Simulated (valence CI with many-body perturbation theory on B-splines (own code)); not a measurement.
## Rn¹⁴⁺: what the settings do

Calculated by configuration interaction combined with many-body perturbation theory (CI+MBPT): four valence electrons over a frozen Dirac-Fock core [Xe] 4f14, radial functions for each j: 6 s, 6 p, 5 d, 5 f, 1 g, with the one-electron correlation potential Σ1 (screened to all orders), the two-electron term Σ2, the three-electron term Σ3, Breit, model QED; selected single and double excitations, second order for the rest, scaled by the run's own slope (own B-spline code, finite nucleus).

No measured levels were compared; by estimate terms of the open shell hold to 2 to 4 % of their energy, and close levels can change places. Only levels of the ground parity were solved; by the run's estimate the other parity begins above the list, which can be wrong where configurations are misplaced.

The reference run has the lowest level (5d3/2^4) J=0 and an ionisation energy of 294.339 eV. Its largest variational space holds 9998 state functions.

Levels are named by their leading jj configuration (3d3/2^4 stands for four electrons in 3d with j = 3/2), which in mixed levels can hold well under half, so a name can repeat and another be missing. Letters in brackets count levels of one name in rising energy.

Changed runs:
A. screening of Σ1 on → off
B. QED terms on → off
C. selection threshold (hartree) 2e-08 → 1e-05
D. factor on the speed of light 1 → 1.1 (bad on purpose)

Excitation energies of the reference run in cm⁻¹, and shifts in cm⁻¹:

| Level | Reference | A | B | C | D |
| --- | --- | --- | --- | --- | --- |
| (5d3/2^3 5d5/2) J=1 | 32516 | +322 | -120 | +0.4 | -7723 |
| (5d3/2^3 5d5/2) J=2 | 48602 | +394 | -147 | -0.9 | -9797 |
| (5d3/2^3 5d5/2) J=4 | 51694 | +327 | -121 | -0.4 | -7890 |
| (5d3/2^3 5d5/2) J=3 | 55066 | +381 | -142 | -0.9 | -9564 |
| (5d3/2^2 5d5/2^2) J=0 | 80093 | +616 | -232 | +0.1 | -14800 |
| (5d3/2^2 5d5/2^2) J=4 [a] | 83808 | +643 | -240 | +0.7 | -15422 |
| (5d3/2^2 5d5/2^2) J=2 [a] | 85226 | +560 | -211 | -2.7 | -13159 |
| (5d3/2^2 5d5/2^2) J=3 [a] | 86626 | +612 | -228 | -0.6 | -14465 |
| (5d3/2^2 5d5/2^2) J=5 | 93703 | +634 | -236 | +0.9 | -15128 |
| (5d3/2^2 5d5/2^2) J=1 | 97015 | +644 | -243 | -1.4 | -15549 |
| (5d3/2^2 5d5/2^2) J=6 | 98953 | +642 | -238 | +1.5 | -15314 |
| (5d3/2^2 5d5/2^2) J=4 [b] | 104818 | +644 | -241 | -1.2 | -15549 |
| Ionisation energy (eV) | 294.339 | +0.280 | -0.035 | 0 | +0.060 |

Cost: 5 timed runs behind this took 41 to 45 s of wall time each (median 44 s), on one thread of Intel Xeon 6975P-C (Granite Rapids). The hosts were shared with other jobs.
